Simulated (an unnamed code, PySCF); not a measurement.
Torsion C1–C2–B3–Cl4 in C2H4BCl (SMILES C=CBCl); at each angle all else is relaxed with GFN2-xTB, and the levels are single points there.
Geometry at 180° (charge 0, multiplicity 1):
```xyz
8

C     -1.1784     0.0812    -0.1449
C     -0.1289    -0.3788     0.5375
B      1.3340     0.0244     0.2309
Cl     2.5945    -0.6226     1.1646
H     -1.0543     0.7731    -0.9626
H     -2.1932    -0.2088     0.0799
H     -0.3271    -1.0721     1.3482
H      1.6052     0.7698    -0.6341
```

On the grid 0° to 330°, 270° is the highest and 180° the lowest point at MP2/CBS(cc-pV(T+d)Z, cc-pV(Q+d)Z) + ΔCCSD(T)/cc-pV(T+d)Z.

Cores are frozen in the correlated methods. CBS: X⁻³ extrapolation of the correlation energy, Hartree–Fock from the larger set. Rows in 6-311+G**, 6-31G*, LANL2DZ, STO-3G carry no dispersion term and start afresh at each structure (6-31G* with six Cartesian d functions). LANL2DZ brings its own core potentials from Na on.

Run with the unnamed code with Gaussian orbitals; PySCF for 6-311+G** rows, 6-31G* rows, LANL2DZ rows, STO-3G rows, the dispersion terms. Values without a source in brackets are computed.

| level | energy at 270° less that at 180° (kJ/mol) |
|---|---|
| HF/STO-3G | 28.5 |
| HF/cc-pV(T+d)Z | 29.9 |
| B3LYP/6-31G* | [?] |
| B3LYP/6-311+G** | 30.0 |
| B3LYP/LANL2DZ | [?] |
| B3LYP-D4/def2-TZVPP | 28.8 |
| MP2/cc-pV(T+d)Z | 29.6 |
| CCSD(T)/cc-pV(D+d)Z | 29.9 |
| MP2/CBS(cc-pV(T+d)Z, cc-pV(Q+d)Z) + ΔCCSD(T)/cc-pV(T+d)Z | 28.0 |

Task: Fill in the missing entries.

Result: 
- B3LYP/6-31G*, energy at 270° less that at 180° (kJ/mol): 32.6
- B3LYP/LANL2DZ, energy at 270° less that at 180° (kJ/mol): 36.6
